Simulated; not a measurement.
nido-2,3-C2B4H8 (C2H8B4). The state is a triplet with charge 0. Geometry r2SCAN-D4/def2-SVP, that of the neutral singlet; atoms count from 1.

```xyz
14

C    -1.1630    0.8284    0.0415
B    -1.1178   -0.5822    0.6250
B     1.3107    0.4869   -0.1546
B     0.6178   -1.0147    0.5330
B    -0.1477   -0.2794   -0.8433
C     0.0887    1.3794   -0.3604
H    -2.0867    1.2679   -0.3500
H    -2.0221   -1.3455    0.8150
H     2.4133    0.6071   -0.6090
H     1.1350   -2.0846    0.6767
H    -0.3229   -0.6909   -1.9531
H     0.0973    2.2294   -1.0512
H    -0.2019   -0.7533    1.5723
H     1.3993   -0.0484    1.0582
```

At PBE0-D4/def2-TZVP a singlet of charge 0 lies 4.98 eV below the triplet at the same geometry.

(1) Estimate the Mulliken populations from the PBE0/def2-TZVP orbitals of the program.

(2) Where does the spin sit?

(3) And the Mayer bond orders between bonded heavy atoms (over 0.3)?

## Answers

(1) 
```csv
atom,charge (e),spin (α − β)
C1,-0.23,0.48
B2,-0.04,0.36
B3,-0.04,0.36
B4,-0.26,0.03
B5,0.05,0.16
C6,-0.23,0.48
H7,0.14,-0.01
H8,0.05,-0.02
H9,0.05,-0.02
H10,0.04,0.00
H11,0.05,-0.01
H12,0.14,-0.01
H13,0.14,0.09
H14,0.14,0.09
```
Mulliken values and Mayer orders depend strongly on the basis.

(2) Summed by element: C 0.96, B 0.91, H 0.13, of 2 unpaired in all. Largest on single atoms: C6 0.48, C1 0.48, B3 0.36.

(3) C1–B2 0.91 (1.53 Å); C1–B5 0.56 (1.74 Å); C1–C6 1.16 (1.43 Å); B2–B4 0.61 (1.79 Å); B2–B5 0.44 (1.79 Å); B3–B4 0.61 (1.79 Å); B3–B5 0.44 (1.79 Å); B3–C6 0.91 (1.53 Å); B4–B5 0.61 (1.74 Å); B5–C6 0.56 (1.74 Å).
